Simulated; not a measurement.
## Molecular dynamics of F3GeHO

The input (input.yaml):

```yaml
crystal:
  periodic: [false, false, false]
  atoms:
    - { symbol: Ge, position_ang: [-0.037301, 0.00429, 0.023217] }
    - { symbol: O, position_ang: [-0.156473, -0.028424, 1.763739] }
    - { symbol: H, position_ang: [0.272737, -0.868338, 2.072758] }
    - { symbol: F, position_ang: [1.589468, -0.003763, -0.598468] }
    - { symbol: F, position_ang: [-0.714147, 1.476201, -0.579145] }
    - { symbol: F, position_ang: [-0.750448, -1.46642, -0.532194] }
basis:
  gaussian: { orbitals: def2-SVP }
hamiltonian:
  xc: pbe
md:
  timestep: 0.5
  n_steps: 100
  ensemble: nvt_nose_hoover
  temperature: 1000.0
  initial_velocities: maxwell_boltzmann
  seed: 836197
  nose_hoover: { tau: 20.0, chain_length: 3 }
```

Launched with:

```bash
$ dft run input.yaml --threads 1 --pin off --max-ram 2048MiB --backend cpu --events-out ev --progress --plain --runs-dir out
```

It goes on from the last frame of an earlier run, with new velocities.

Output, in part (one step line in 2, the closing report, with atoms numbered from 0):

```
md step     0: t =     0.00 fs  T =  1000.0 K  F+E_penalty+E_count = -66702.09911618 eV  E_kin = 0.517040 eV  conserved = -66701.58207619 eV  (26 SCF iters)
md step     2: t =     1.00 fs  T =   965.0 K  F+E_penalty+E_count = -66702.08060450 eV  E_kin = 0.498925 eV  conserved = -66701.58169234 eV  (26 SCF iters)
md step     4: t =     2.00 fs  T =   939.0 K  F+E_penalty+E_count = -66702.06700887 eV  E_kin = 0.485513 eV  conserved = -66701.58160513 eV  (26 SCF iters)
md step     6: t =     3.00 fs  T =   932.0 K  F+E_penalty+E_count = -66702.06343567 eV  E_kin = 0.481890 eV  conserved = -66701.58189341 eV  (26 SCF iters)
md step     8: t =     4.00 fs  T =   913.0 K  F+E_penalty+E_count = -66702.05348315 eV  E_kin = 0.472069 eV  conserved = -66701.58216455 eV  (26 SCF iters)
md step    10: t =     5.00 fs  T =   856.4 K  F+E_penalty+E_count = -66702.02331149 eV  E_kin = 0.442768 eV  conserved = -66701.58189286 eV  (25 SCF iters)
md step    12: t =     6.00 fs  T =   792.5 K  F+E_penalty+E_count = -66701.98899699 eV  E_kin = 0.409769 eV  conserved = -66701.58144722 eV  (27 SCF iters)
md step    14: t =     7.00 fs  T =   765.2 K  F+E_penalty+E_count = -66701.97385962 eV  E_kin = 0.395623 eV  conserved = -66701.58170340 eV  (26 SCF iters)
md step    16: t =     8.00 fs  T =   750.2 K  F+E_penalty+E_count = -66701.96483135 eV  E_kin = 0.387891 eV  conserved = -66701.58211137 eV  (26 SCF iters)
md step    18: t =     9.00 fs  T =   705.7 K  F+E_penalty+E_count = -66701.93947832 eV  E_kin = 0.364866 eV  conserved = -66701.58193826 eV  (25 SCF iters)
md step    20: t =    10.00 fs  T =   646.5 K  F+E_penalty+E_count = -66701.90595188 eV  E_kin = 0.334289 eV  conserved = -66701.58155206 eV  (27 SCF iters)
md step    22: t =    11.00 fs  T =   614.0 K  F+E_penalty+E_count = -66701.88601978 eV  E_kin = 0.317454 eV  conserved = -66701.58147839 eV  (27 SCF iters)
md step    24: t =    12.00 fs  T =   616.6 K  F+E_penalty+E_count = -66701.88403130 eV  E_kin = 0.318810 eV  conserved = -66701.58180000 eV  (25 SCF iters)
md step    26: t =    13.00 fs  T =   619.6 K  F+E_penalty+E_count = -66701.88145033 eV  E_kin = 0.320371 eV  conserved = -66701.58210508 eV  (26 SCF iters)
md step    28: t =    14.00 fs  T =   592.4 K  F+E_penalty+E_count = -66701.86195654 eV  E_kin = 0.306280 eV  conserved = -66701.58183105 eV  (26 SCF iters)
md step    30: t =    15.00 fs  T =   563.6 K  F+E_penalty+E_count = -66701.84093883 eV  E_kin = 0.291385 eV  conserved = -66701.58137769 eV  (26 SCF iters)
md step    32: t =    16.00 fs  T =   576.8 K  F+E_penalty+E_count = -66701.84161440 eV  E_kin = 0.298225 eV  conserved = -66701.58168060 eV  (25 SCF iters)
md step    34: t =    17.00 fs  T =   604.3 K  F+E_penalty+E_count = -66701.84855087 eV  E_kin = 0.312432 eV  conserved = -66701.58210922 eV  (26 SCF iters)
md step    36: t =    18.00 fs  T =   601.0 K  F+E_penalty+E_count = -66701.83776831 eV  E_kin = 0.310721 eV  conserved = -66701.58190122 eV  (26 SCF iters)
md step    38: t =    19.00 fs  T =   583.4 K  F+E_penalty+E_count = -66701.81855277 eV  E_kin = 0.301616 eV  conserved = -66701.58149684 eV  (26 SCF iters)
md step    40: t =    20.00 fs  T =   594.2 K  F+E_penalty+E_count = -66701.81337279 eV  E_kin = 0.307203 eV  conserved = -66701.58145729 eV  (28 SCF iters)
md step    42: t =    21.00 fs  T =   639.1 K  F+E_penalty+E_count = -66701.82454404 eV  E_kin = 0.330457 eV  conserved = -66701.58184549 eV  (28 SCF iters)
md step    44: t =    22.00 fs  T =   676.4 K  F+E_penalty+E_count = -66701.82950227 eV  E_kin = 0.349734 eV  conserved = -66701.58216962 eV  (27 SCF iters)
md step    46: t =    23.00 fs  T =   671.8 K  F+E_penalty+E_count = -66701.81047685 eV  E_kin = 0.347371 eV  conserved = -66701.58179259 eV  (27 SCF iters)
md step    48: t =    24.00 fs  T =   662.3 K  F+E_penalty+E_count = -66701.78777333 eV  E_kin = 0.342455 eV  conserved = -66701.58129070 eV  (27 SCF iters)
md step    50: t =    25.00 fs  T =   696.0 K  F+E_penalty+E_count = -66701.78672694 eV  E_kin = 0.359847 eV  conserved = -66701.58173633 eV  (27 SCF iters)
md step    52: t =    26.00 fs  T =   731.2 K  F+E_penalty+E_count = -66701.78417897 eV  E_kin = 0.378078 eV  conserved = -66701.58219752 eV  (26 SCF iters)
md step    54: t =    27.00 fs  T =   713.8 K  F+E_penalty+E_count = -66701.75219168 eV  E_kin = 0.369079 eV  conserved = -66701.58186645 eV  (26 SCF iters)
md step    56: t =    28.00 fs  T =   666.3 K  F+E_penalty+E_count = -66701.70464844 eV  E_kin = 0.344529 eV  conserved = -66701.58137116 eV  (26 SCF iters)
md step    58: t =    29.00 fs  T =   639.4 K  F+E_penalty+E_count = -66701.66865069 eV  E_kin = 0.330584 eV  conserved = -66701.58132956 eV  (26 SCF iters)
md step    60: t =    30.00 fs  T =   638.7 K  F+E_penalty+E_count = -66701.64652367 eV  E_kin = 0.330232 eV  conserved = -66701.58177477 eV  (27 SCF iters)
md step    62: t =    31.00 fs  T =   614.1 K  F+E_penalty+E_count = -66701.61184206 eV  E_kin = 0.317509 eV  conserved = -66701.58210743 eV  (28 SCF iters)
md step    64: t =    32.00 fs  T =   527.1 K  F+E_penalty+E_count = -66701.54586132 eV  E_kin = 0.272556 eV  conserved = -66701.58152705 eV  (27 SCF iters)
md step    66: t =    33.00 fs  T =   433.1 K  F+E_penalty+E_count = -66701.47952808 eV  E_kin = 0.223910 eV  conserved = -66701.58083143 eV  (26 SCF iters)
md step    68: t =    34.00 fs  T =   400.3 K  F+E_penalty+E_count = -66701.44860160 eV  E_kin = 0.206997 eV  conserved = -66701.58139647 eV  (27 SCF iters)
md step    70: t =    35.00 fs  T =   380.2 K  F+E_penalty+E_count = -66701.42508159 eV  E_kin = 0.196582 eV  conserved = -66701.58187359 eV  (27 SCF iters)
md step    72: t =    36.00 fs  T =   315.8 K  F+E_penalty+E_count = -66701.37949640 eV  E_kin = 0.163292 eV  conserved = -66701.58135828 eV  (27 SCF iters)
md step    74: t =    37.00 fs  T =   249.7 K  F+E_penalty+E_count = -66701.33560839 eV  E_kin = 0.129103 eV  conserved = -66701.58073427 eV  (28 SCF iters)
md step    76: t =    38.00 fs  T =   251.8 K  F+E_penalty+E_count = -66701.32910938 eV  E_kin = 0.130216 eV  conserved = -66701.58070984 eV  (28 SCF iters)
md step    78: t =    39.00 fs  T =   331.2 K  F+E_penalty+E_count = -66701.36232188 eV  E_kin = 0.171260 eV  conserved = -66701.58131956 eV  (28 SCF iters)
md step    80: t =    40.00 fs  T =   422.8 K  F+E_penalty+E_count = -66701.39980135 eV  E_kin = 0.218586 eV  conserved = -66701.58187573 eV  (27 SCF iters)
md step    82: t =    41.00 fs  T =   469.2 K  F+E_penalty+E_count = -66701.41180454 eV  E_kin = 0.242614 eV  conserved = -66701.58128180 eV  (27 SCF iters)
md step    84: t =    42.00 fs  T =   531.3 K  F+E_penalty+E_count = -66701.43139273 eV  E_kin = 0.274690 eV  conserved = -66701.58044474 eV  (28 SCF iters)
md step    86: t =    43.00 fs  T =   687.5 K  F+E_penalty+E_count = -66701.49998391 eV  E_kin = 0.355456 eV  conserved = -66701.58132103 eV  (26 SCF iters)
md step    88: t =    44.00 fs  T =   854.9 K  F+E_penalty+E_count = -66701.57211257 eV  E_kin = 0.442031 eV  conserved = -66701.58210061 eV  (27 SCF iters)
md step    90: t =    45.00 fs  T =   940.4 K  F+E_penalty+E_count = -66701.59980999 eV  E_kin = 0.486230 eV  conserved = -66701.58155793 eV  (27 SCF iters)
md step    92: t =    46.00 fs  T =   983.7 K  F+E_penalty+E_count = -66701.60621579 eV  E_kin = 0.508587 eV  conserved = -66701.58083639 eV  (27 SCF iters)
md step    94: t =    47.00 fs  T =  1060.6 K  F+E_penalty+E_count = -66701.63151416 eV  E_kin = 0.548391 eV  conserved = -66701.58078649 eV  (27 SCF iters)
md step    96: t =    48.00 fs  T =  1176.7 K  F+E_penalty+E_count = -66701.67807926 eV  E_kin = 0.608414 eV  conserved = -66701.58147901 eV  (25 SCF iters)
md step    98: t =    49.00 fs  T =  1253.3 K  F+E_penalty+E_count = -66701.70475846 eV  E_kin = 0.648000 eV  conserved = -66701.58215760 eV  (26 SCF iters)
md step   100: t =    50.00 fs  T =  1223.9 K  F+E_penalty+E_count = -66701.67677705 eV  E_kin = 0.632796 eV  conserved = -66701.58142015 eV  (27 SCF iters)
Total energy: -66701.67680492 eV, -2451.2414105603 hartree
Atom 0 at     0.048395    -0.068157     0.030634 Å, force    -2.140901     1.918030    -1.120605 eV/Å
Atom 1 at    -0.295660     0.232074     1.690767 Å, force     0.793641     0.678681     0.563546 eV/Å
Atom 2 at    -0.515839    -0.518341     2.220630 Å, force    -0.247835    -1.427012     1.000337 eV/Å
Atom 3 at     1.599866     0.034403    -0.696387 Å, force     0.312467    -0.240551     0.122063 eV/Å
Atom 4 at    -0.814148     1.442846    -0.377747 Å, force     0.822801    -1.058129    -0.687520 eV/Å
Atom 5 at    -0.829404    -1.432212    -0.610423 Å, force     0.459827     0.128981     0.122180 eV/Å
Dipole moment:     0.115951    -0.452112     0.428194 e Å
```

All steps were run. The conserved energy stayed within 0.28 meV per atom of its start (net change 0.11 meV per atom), so the integration is sound. The mean temperature of the second half is 34 % below the set value. A run of 0.05 ps of so small a system gives no equilibrium averages.

The same pairs are bonded in the first frame and the last. Pairs count as bonded within 1.25 times the sum of covalent radii (0.12 Å more for H–H).

Last frame:

```xyz
6
Properties=species:S:1:pos:R:3
Ge 0.048 -0.068 0.031
O -0.296 0.232 1.691
H -0.516 -0.518 2.221
F 1.600 0.034 -0.696
F -0.814 1.443 -0.378
F -0.829 -1.432 -0.610
```

The run took 4.1 min on 1 thread of Arm Neoverse V1, with other jobs on the host, peak memory 0.12 GiB.
